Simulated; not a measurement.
Q: The curium ion Cm76+, configuration [Ar] 3d2. All-electron calculation, Dirac Kohn-Sham, exchange-only PBE, spin-unpolarised, spherical densities, finite nucleus; open shells fill j = l - 1/2 first; Fermi nuclear charge, rms radius 5.8153 fm. Program: a radial shooting solver on a logarithmic mesh with Libxc functionals. Some entries of the table are withheld. Estimate them.

orbital  occ.  eigenvalue (hartree)  <r^2> (bohr^2)  <r> (bohr)
1s1/2       2             -4956.491       0.0002318     0.01281
2s1/2       2             -1128.632        0.003345     0.05257
2p1/2       2                   (1)        0.002276     0.04227
2p3/2       4                   (2)        0.003397     0.05283
3s1/2       2                   (3)         0.01991      0.1315
3p1/2       2                   (4)         0.01757      0.1224
3p3/2       4                   (5)         0.02239      0.1389
3d3/2       2                   (6)         0.01620      0.1181
3d5/2       0                   (7)         0.01743      0.1230

A: 
(1) 2p1/2 eigenvalue (hartree): -1101.139
(2) 2p3/2 eigenvalue (hartree): -924.7501
(3) 3s1/2 eigenvalue (hartree): -436.7302
(4) 3p1/2 eigenvalue (hartree): -425.8339
(5) 3p3/2 eigenvalue (hartree): -379.5284
(6) 3d3/2 eigenvalue (hartree): -364.9291
(7) 3d5/2 eigenvalue (hartree): -355.2238

The run behind this took 0.05 s of wall time on one thread (processor not recorded).
